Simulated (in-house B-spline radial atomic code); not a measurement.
Spin-orbit splittings of orbital energies (j = l + 1/2 less j = l - 1/2) and ratios of mean radii (lower j over upper j) along the 34-electron series, configuration [Ar] 3d10 4s2 4p4. Computed with an all-electron radial atomic-structure program (B-spline basis): Dirac-Hartree-Fock, average of the configuration, finite nuclei.

| ion | Z | splitting of 3p (eV) | radius ratio of 3p | splitting of 4p (eV) | radius ratio of 4p | splitting of 3d (eV) | radius ratio of 3d |
| --- | --- | --- | --- | --- | --- | --- | --- |
| Ho33+ | 67 | 188.4 | 0.94518 | 56.199 | 0.96147 | 40.932 | 0.98093 |
| Er34+ | 68 | 202.69 | 0.94347 | 60.935 | 0.96027 | 44.048 | 0.98034 |
| Tm35+ | 69 | 217.84 | 0.94173 | 65.978 | 0.95905 | 47.341 | 0.97975 |
| Yb36+ | 70 | 233.89 | 0.93995 | 71.343 | 0.95779 | 50.817 | 0.97915 |
| Lu37+ | 71 | 250.89 | 0.93813 | 77.046 | 0.95651 | 54.483 | 0.97853 |
| Hf38+ | 72 | 268.89 | 0.93627 | 83.104 | 0.95519 | 58.346 | 0.97791 |
| Ta39+ | 73 | 287.92 | 0.93437 | 89.534 | 0.95385 | 62.413 | 0.97727 |
| W40+ | 74 | ? | ? | ? | ? | ? | ? |
| Re41+ | 75 | ? | ? | ? | ? | ? | ? |
| Os42+ | 76 | 351.77 | 0.92842 | 111.24 | 0.94962 | 75.914 | 0.97531 |
| Ir43+ | 77 | 375.49 | 0.92634 | 119.35 | 0.94815 | 80.872 | 0.97463 |
| Pt44+ | 78 | ? | ? | ? | ? | ? | ? |
| Au45+ | 79 | 426.91 | 0.92206 | 137.01 | 0.9451 | 91.524 | 0.97325 |
| Hg46+ | 80 | 454.74 | 0.91985 | 146.6 | 0.94353 | 97.234 | 0.97254 |
| Tl47+ | 81 | 484.08 | 0.9176 | 156.74 | 0.94192 | 103.21 | 0.97182 |
| Pb48+ | 82 | 515 | 0.91529 | 167.44 | 0.94027 | 109.46 | 0.97109 |
| Bi49+ | 83 | 547.57 | 0.91293 | 178.75 | 0.93859 | 116 | 0.97035 |
| Po50+ | 84 | 581.87 | 0.91052 | 190.67 | 0.93686 | 122.83 | 0.9696 |

(1) Fill in the row of W40+.

(2) Fill in the row of Re41+.

(3) Fill in the row of Pt44+.

(4) With what power of Z does the column «splitting of 3d (eV)» change over this range?

Answers

(1) splitting of 3p (eV): 308.05; radius ratio of 3p: 0.93243; splitting of 4p (eV): 96.355; radius ratio of 4p: 0.95247; splitting of 3d (eV): 66.692; radius ratio of 3d: 0.97663.

(2) splitting of 3p (eV): 329.31; radius ratio of 3p: 0.93044; splitting of 4p (eV): 103.58; radius ratio of 4p: 0.95106; splitting of 3d (eV): 71.189; radius ratio of 3d: 0.97597.

(3) splitting of 3p (eV): 400.51; radius ratio of 3p: 0.92423; splitting of 4p (eV): 127.93; radius ratio of 4p: 0.94664; splitting of 3d (eV): 86.073; radius ratio of 3d: 0.97394.

(4) A fit of the logarithm of its size against log Z from Z = 67 to 84 has slope 4.86. An unscreened hydrogenic electron would give 4 at low Z; screening and relativity both raise the apparent power.

Time and hardware: 18 timed runs behind this needed 0.28 to 1.2 s of wall time each (median 0.68 s), on one thread (processor not recorded).
